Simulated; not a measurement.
The nuclear charge of the francium ion Fr+ is varied continuously with 86 electrons held in [Rn]. Method: non-relativistic Kohn-Sham, r2SCAN, spin-unpolarised, spherical densities, point nucleus; meta-GGA in the generalised Kohn-Sham scheme; relativity is left out, which matters for an element this heavy; computed with a radial shooting solver on a logarithmic mesh with Libxc functionals. By the Hellmann-Feynman theorem dE/dZ = E(electron-nucleus)/Z, the electronic potential at the nucleus.

Z = 86: E (hartree) -21871.2411; E(electron-nucleus)/Z (hartree) -604.389; HOMO 6p; e(HOMO) (eV) -8.148; <r> HOMO (bohr) 2.525
Z = 86.2: E (hartree) -21992.3022; E(electron-nucleus)/Z (hartree) -606.222; HOMO 6p; e(HOMO) (eV) -9.931; <r> HOMO (bohr) 2.471
Z = 86.4: E (hartree) -22113.7297; E(electron-nucleus)/Z (hartree) -608.054; HOMO 6p; e(HOMO) (eV) -11.781; <r> HOMO (bohr) 2.421
Z = 86.6: E (hartree) -22235.5235; E(electron-nucleus)/Z (hartree) -609.884; HOMO 6p; e(HOMO) (eV) -13.695; <r> HOMO (bohr) 2.374
Z = 86.8: E (hartree) -22357.6831; E(electron-nucleus)/Z (hartree) -611.712; HOMO 6p; e(HOMO) (eV) -15.671; <r> HOMO (bohr) 2.331
Z = 87: E (hartree) -22480.2083; E(electron-nucleus)/Z (hartree) -613.540; HOMO 6p; e(HOMO) (eV) -17.706; <r> HOMO (bohr) 2.290
Z = 87.2: E (hartree) -22603.0990; E(electron-nucleus)/Z (hartree) -615.366; HOMO 6p; e(HOMO) (eV) -19.798; <r> HOMO (bohr) 2.251
Z = 87.4: E (hartree) -22726.3547; E(electron-nucleus)/Z (hartree) -617.191; HOMO 6p; e(HOMO) (eV) -21.946; <r> HOMO (bohr) 2.215
Z = 87.6: E (hartree) -22849.9755; E(electron-nucleus)/Z (hartree) -619.016; HOMO 6p; e(HOMO) (eV) -24.147; <r> HOMO (bohr) 2.180
Z = 87.8: E (hartree) -22973.9610; E(electron-nucleus)/Z (hartree) -620.839; HOMO 6p; e(HOMO) (eV) -26.402; <r> HOMO (bohr) 2.147
Z = 88: E (hartree) -23098.3111; E(electron-nucleus)/Z (hartree) -622.661; HOMO 6p; e(HOMO) (eV) -28.707; <r> HOMO (bohr) 2.116

The central difference of E at Z = 87 is -613.540 hartree, to compare with the third column; the second derivative is -9.13 hartree.

Timing: 11 timed runs behind this needed 0.09 to 0.11 s of wall time each (median 0.1 s), on one thread (processor not recorded).
